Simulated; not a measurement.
Lu56+, 15 electrons, occupied as [Ne] 3s2 3p3.

All-electron calculation, Dirac Kohn-Sham, BLYP, spin-unpolarised, spherical densities, point nucleus; open shells fill j = l - 1/2 first. Program: a radial shooting solver on a logarithmic mesh with Libxc functionals.

Energy parts (eV):
total: -305434.79
kinetic: 349496.03
electron-nucleus: -681945.39
Hartree: 31229.12
exchange-correlation: -4214.55

Orbitals (lengths in bohr, moments of r in powers of bohr; <r^-3> diverges for s and p1/2):
orbital  occ.  eigenvalue (eV)  <r^-3>      <r>
1s1/2       2        -67455.64       -  0.01931
2s1/2       2        -14857.06       -  0.08029
2p1/2       2        -14418.23       -  0.06656
2p3/2       4        -13273.38   14510  0.07391
3s1/2       2        -5933.098       -   0.1951
3p1/2       2        -5771.784       -   0.1835
3p3/2       1        -5471.989    3996   0.1945

The highest occupied level is 3p3/2 at -5472.0 eV. For comparison, the ionisation energy in NIST's Atomic Spectra Database is 5525 eV (theoretical). In exact Kohn-Sham theory the highest level is minus the ionisation energy, but local and semilocal functionals leave it too shallow, through self-interaction and a potential that decays too fast; potentials with the right tail come closer.

Beside tabulated values, note that spin-unpolarised runs miss the spin-polarisation part of the exchange energy of open shells.

Timing: the run behind this took 0.06 s of wall time on one thread (processor not recorded).
